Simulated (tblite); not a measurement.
Compound: C₅H₁₂Si.
Atom-mapped SMILES: `[SiH3:1][CH2:2][CH:3]1[CH2:4][CH2:5][CH2:6]1` (hydrogens: H7, H8, H9 on Si1; H10, H11 on C2; H12 on C3; H13, H14 on C4; H15, H16 on C5; H17, H18 on C6)

Computed with GFN2-xTB (tblite), gas phase: nudged elastic band of 9 images (0 to 8), spring 0.2 eV/Å², climbing image at the end, force threshold 0.05 eV/Å. No saddle search or frequency run followed, so the top image need not be a first-order saddle, and its height can exceed the method's true barrier by a kcal/mol or more.

The band describes a rotation about C2–C3 (sp3 carbon bound to silicon, four-membered-ring carbon), followed by the dihedral Si1–C2–C3–C4, from the optimised start (-173°) to a second optimised geometry at -53°.

Question: How does the energy change from image to image?

Answer: 
```
image  dihedral (°)  E (kcal/mol)  C2–C3 (Å)  Si1···C4 (Å)  largest true force (eV/Å)
    0          -173          0.00      1.519          4.31                       0.01
    1          -159          0.56      1.520          4.29                       0.03
    2          -145          1.86      1.525          4.25                       0.05
    3          -130          3.08      1.530          4.17                       0.04
    4          -115          3.55      1.532          4.05                       0.03
    5           -98          3.05      1.530          3.89                       0.04
    6           -82          1.97      1.527          3.72                       0.05
    7           -67          1.19      1.523          3.56                       0.03
    8           -53          1.03      1.522          3.44                       0.01
```

Barriers of this band. The top is image 4 at -115°: 3.55 kcal/mol forward and 2.52 kcal/mol back; the end lies 1.03 kcal/mol above the start. The central bond is 0.013 Å longer at the top than at the start.

Question: What rate follows at 298 K for crossing this barrier forward?

Answer: Taking the electronic barrier for the free energy of activation (no zero-point or entropy terms, transmission 1), rate = (kT/h)·exp(−ΔE/kT) ≈ 2 × 10^10 s⁻¹, whose inverse is 7 × 10^-11 s. An error of 1 kcal/mol in the barrier changes this by a factor of 5, and the method and the loose band can each miss by that much or more.

Question: How would the two end points share their population at 298 K, from these energies alone?

Answer: exp(−ΔE/kT) with ΔE = 0.045 eV gives 0.17 for the higher one (end) against 1 for the lower, without vibrational, rotational or degeneracy terms. GFN2-xTB can put conformers this close in the wrong order.

Question: How long is the path, and how are the images spaced?

Answer: Cartesian distances between aligned neighbours (all atoms, Å): 0.80, 0.82, 0.83, 0.82, 0.84, 0.82, 0.84, 0.84; the sum is 6.60 Å, and the top lies 49 % of the way along.

The cost below is that of the whole band run. Time: 3.3 s of wall time; peak memory 0.19 GiB. Hardware: one thread, Intel Xeon Platinum 8488C (x86_64), no GPU (shared host).
